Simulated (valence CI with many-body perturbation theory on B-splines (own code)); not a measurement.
# Energy levels of Ac⁷⁺

Method: relativistic CI+MBPT: four valence electrons over a frozen Dirac-Fock core [Xe] 4f14 5d10, a basis of 11 s, 11 p, 9 d, 7 f, 5 g, 2 h, 1 i functions for each j, with the one-electron correlation potential Σ1 (screened to all orders), the two-electron term Σ2, the three-electron term Σ3, Breit, model QED; selected single and double excitations, second order for the rest, scaled by the run's own slope (own B-spline code, finite nucleus).

No measured spectrum was set against this ion. As an estimate, levels hold to about 250 cm⁻¹ or 0.2 % of their energy and the worst to 1 %, as in measured heavy ions of charge 2 to 7; those with d or f electrons hold less well. Core correlation moves these levels by up to 16000 cm⁻¹, and in measured spectra 5 to 20 % of such shifts remained as error; rates that hang on mixing are uncertain with them.

Levels 46 to 81 of 81, with energies above the lowest level, (6s^2 6p1/2^2) J=0. "Leading %" is the weight of the configuration and term that name the level; weights of strongly mixed levels are sums over their largest components and can fall short. In the jj column 3d3/2^4 stands for four electrons in 3d with j = 3/2. Lifetimes count E1, E2, E3, M1 and M2 decay at the calculated energies, and are blank where another channel may lead or the interval is too uncertain; long ones can be off by a factor of two.

```
No.  Configuration  Term  J  E (cm⁻¹)  Leading %                   Leading jj  Lifetime    Second component
 46      5f 6s 6p2   5G°  4    373270         62  5f5/2 6s 6p1/2 6p3/2 (58 %)   5.83 ns  22 % 5f 6s 6p2 5D°
 47      5f 6s 6p2   5F°  2    374770         41  5f5/2 6s 6p1/2 6p3/2 (89 %)    444 ps  21 % 5f 6s 6p2 5G°
 48      5f 6s 6p2   5F°  1    376330         71  5f5/2 6s 6p1/2 6p3/2 (92 %)    450 ps  11 % 5f 6s 6p2 3D°
 49      5f 6s 6p2   5G°  5    377080         62  5f7/2 6s 6p1/2 6p3/2 (89 %)   11.9 ns  28 % 5f 6s 6p2 5F°
 50         6s 6p3   1P°  1    379780         33            6s 6p3/2^3 (59 %)   25.7 ps     16 % 6s 6p3 3S°
 51      6s2 6p 7p    3D  1    381220         69      6s^2 6p1/2 7p1/2 (95 %)    187 ps   23 % 6s2 6p 7p 1P
 52      5f 6s 6p2   5D°  3    382190         33  5f7/2 6s 6p1/2 6p3/2 (86 %)   1.16 ns  21 % 5f 6s 6p2 3G°
 53      5f 6s 6p2   3G°  4    382980         48  5f5/2 6s 6p1/2 6p3/2 (52 %)   1.60 ns  25 % 5f 6s 6p2 5D°
 54      5f 6s 6p2   3G°  5    385340         44  5f5/2 6s 6p1/2 6p3/2 (47 %)   2.15 ns  30 % 5f 6s 6p2 5F°
 55        5f2 6s2    3H  4    385570         93          5f5/2^2 6s^2 (89 %)   3.81 μs      5 % 5f2 6s2 1G
 56      6s2 6p 7p    3P  0    388430         68      6s^2 6p1/2 7p1/2 (93 %)    204 ps   26 % 6s2 6p 7p 1S
 57        5f2 6s2    3H  5    388790         98      5f5/2 5f7/2 6s^2 (98 %)   8.12 μs                    
 58      5f 6s 6p2   5G°  6    389600         57  5f7/2 6s 6p1/2 6p3/2 (90 %)   3.97 ns  40 % 5f 6s 6p2 3H°
 59        5f2 6s2    3F  2    390210         92          5f5/2^2 6s^2 (74 %)   73.3 ns      5 % 5f2 6s2 1D
 60      5f 6s 6p2   3F°  3    390250         38  5f5/2 6s 6p1/2 6p3/2 (73 %)    511 ps  31 % 5f 6s 6p2 5F°
 61      5f 6s 6p2   5D°  2    390460         37  5f7/2 6s 6p1/2 6p3/2 (66 %)    581 ps  33 % 5f 6s 6p2 3D°
 62        5f2 6s2    3H  6    391960         97          5f7/2^2 6s^2 (76 %)   28.5 μs                    
 63        5f2 6s2    3F  3    392510         97      5f5/2 5f7/2 6s^2 (97 %)    183 ns                    
 64      5f 6s 6p2   3G°  4    392800         32  5f7/2 6s 6p1/2 6p3/2 (68 %)   1.59 ns  31 % 5f 6s 6p2 5F°
 65        5f2 6s2    3F  4    392920         55      5f5/2 5f7/2 6s^2 (88 %)    314 ns     39 % 5f2 6s2 1G
 66      5f 6s 6p2   3D°  2    393410         28  5f5/2 6s 6p1/2 6p3/2 (65 %)    227 ps  22 % 5f 6s 6p2 5F°
 67      5f 6s 6p2   5D°  1    394090         55  5f5/2 6s 6p1/2 6p3/2 (72 %)    232 ps  20 % 5f 6s 6p2 3P°
 68      5f 6s 6p2   5D°  0    394310         64  5f5/2 6s 6p1/2 6p3/2 (83 %)    565 ps  30 % 5f 6s 6p2 3P°
 69      6s 6p2 6d    5F  1    394350         55      6s 6p1/2^2 6d3/2 (86 %)    333 ps   24 % 6s 6p2 6d 3D
 70      5f 6s 6p2   3G°  3    396150         50  5f5/2 6s 6p1/2 6p3/2 (47 %)    158 ps  27 % 5f 6s 6p2 3D°
 71      6s 6p2 6d    5F  2    396300         29      6s 6p1/2^2 6d3/2 (80 %)    389 ps   16 % 6s 6p2 6d 3D
 72        5f2 6s2    1G  4    397110         53          5f7/2^2 6s^2 (94 %)    400 ns     43 % 5f2 6s2 3F
 73      5f 6s 6p2   3F°  4    398530         41  5f5/2 6s 6p1/2 6p3/2 (52 %)    482 ps  19 % 5f 6s 6p2 1G°
 74        5f2 6s2    1D  2    401090         64      5f5/2 5f7/2 6s^2 (52 %)   2.11 ns     19 % 5f2 6s2 3P
 75      6s2 6p 7s   3P°  2    401340         96         6s^2 6p3/2 7s (96 %)   39.4 ps                    
 76      5f 6s 6p2   3G°  5    401920         55  5f7/2 6s 6p1/2 6p3/2 (57 %)   1.39 ns  20 % 5f 6s 6p2 3H°
 77      5f 6s 6p2   3H°  4    403860         33  5f5/2 6s 6p1/2 6p3/2 (74 %)    167 ps  11 % 5f 6s 6p2 3F°
 78      5f 6s 6p2   3F°  2    404040         70  5f7/2 6s 6p1/2 6p3/2 (68 %)    314 ps  14 % 5f 6s 6p2 3D°
 79        5f2 6s2    3P  0    404280         93          5f5/2^2 6s^2 (66 %)   2.45 ns                    
 80        5f2 6s2    3P  1    404320         84      5f5/2 5f7/2 6s^2 (84 %)   1.22 ns    7 % 6s2 6p 7p 3P
 81        5f2 6s2    1I  6    404670         96      5f5/2 5f7/2 6s^2 (76 %)   22.0 μs
```

Cost: the run behind this needed 7.7 min of wall time on one thread of Intel Xeon at 2.3 GHz. The host was shared with other jobs, which can slow a run.
